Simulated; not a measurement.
The numbers below are computed, except where a source is named.
Cr3+, 21 electrons, occupied as [Ne] 3s2 3p5.75 3d3 4d0.25 (fractional occupations, a model configuration).

Code: a radial shooting solver on a logarithmic mesh with Libxc functionals. Model: non-relativistic Kohn-Sham, PBEsol, spin-polarised, spherical densities, point nucleus; open shells are filled with parallel spins first.

Energy parts (eV):
part                      energy
total                 -28312.475
kinetic                28287.796
electron-nucleus      -66432.718
Hartree                11086.682
exchange-correlation   -1254.235

Orbitals (lengths in bohr, moments of r in powers of bohr; r(max) is where P^2 peaks; r(90%) holds 90 % of the orbital's charge):
orbital	occ.	eigenvalue (eV)	r(max)	<r^4>	r(90%)	<r>
1s up	1	-5871.044	0.04227	0.00007828	0.114	0.06424
1s down	1	-5870.945	0.04227	0.00007828	0.114	0.06424
2s up	1	-701.6125	0.2464	0.01884	0.460	0.2965
2s down	1	-700.0046	0.2462	0.01869	0.459	0.2960
2p up	3	-602.9697	0.1989	0.01441	0.429	0.2613
2p down	3	-601.6957	0.1987	0.01427	0.428	0.2608
3s up	1	-115.5681	0.7782	1.333	1.33	0.8920
3s down	1	-111.5954	0.7793	1.357	1.34	0.8950
3p up	3	-87.7823	0.7909	1.766	1.43	0.9339
3p down	2.75	-83.8710	0.7926	1.820	1.44	0.9391
3d up	3	-43.4317	0.7798	4.249	1.77	1.069
3d down	0	-39.6898	0.7874	4.767	1.82	1.093
4s up	0	-30.3587	2.155	61.95	3.47	2.395
4p up	0	-24.0258	2.432	104.9	3.97	2.718
4d up	0.25	-15.3119	3.288	337.5	5.33	3.621

The highest occupied level is 4d up at -15.312 eV. The configuration is held as typed, so some empty levels lie below it. The spin density at the nucleus is -0.717 e/bohr^3 (1s -0.111, 2s -1.224, 3s 0.619), a Fermi contact field of -37.6 T. Virial ratio -V/T = 2.00087.

The calculation behind this took 0.13 s of wall time on one thread (processor not recorded).
